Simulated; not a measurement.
Gas-phase electronic energies from the program, PBE0-D4/def2-TZVP geometries. CCSD(T)/CBS adds triple-zeta CCSD(T) − MP2 to the extrapolated MP2 energy (def2 sets, frozen cores). DFT in def2-TZVPP. For V outer-core shells are correlated without core-valence functions, which leaves a few kJ/mol of doubt a bond. Scalar relativity is left out up to krypton. Each species was taken in one conformer, which may not be the lowest.

Consider the substitution at a C–Si bond: `C#C[Si](C)(F)Cl` + `[O]=[V]([OH])([OH])[F]` → `C[O][V](=[O])([OH])[F]` + `C#C[SiH](F)Cl`.

| level | ΔE (kJ/mol) |
| --- | --- |
| LDA (SPW92) | 96.4 |
| r2SCAN | 98.3 |
| PBE0 | 97.7 |
| SCS-MP2/def2-QZVPP | 91.5 |

What does CCSD(T)/CBS give? (Estimate.)

The calculation gave: +96.8 kJ/mol. The listed levels differ from it by -0.4, 1.5, 0.9, -5.3 kJ/mol.

Largest T1 diagnostic among the species: 0.032, so the coupled-cluster value is less sure than usual.

The D4 term adds +4.1 kJ/mol with B3LYP and +2.1 kJ/mol with PBE0; it sums over pairs of atoms, weighted by their polarisabilities, and B3LYP, whose exchange is more repulsive, gets the larger term. At CCSD(T), def2-SVP lies −25.5 kJ/mol from the extrapolated value and def2-TZVPP −2.4 kJ/mol.

B3LYP here is the variant with VWN-RPA as its local correlation; programs differ in this.

CCSD(T)/CBS has its own doubt, a few kJ/mol and more with outer-core shells, so smaller differences from it don't rank the levels.

Wall times of runs on species here (7 to 10 atoms): PBE0-D4/def2-TZVPP single point (4 runs), 2.1 to 4.7 s each on 2 to 4 threads, plus one NVIDIA H100 GPU for one of the runs; CCSD(T)/def2-TZVPP single point (4 runs), 9.5 s to 3.5 min each on 2 to 4 threads, plus one NVIDIA H100 GPU for one of the runs. They ran on AMD EPYC 7R13 or Arm Neoverse V1 (where recorded). Some hosts and some GPUs were shared with other jobs. The program was a development build.
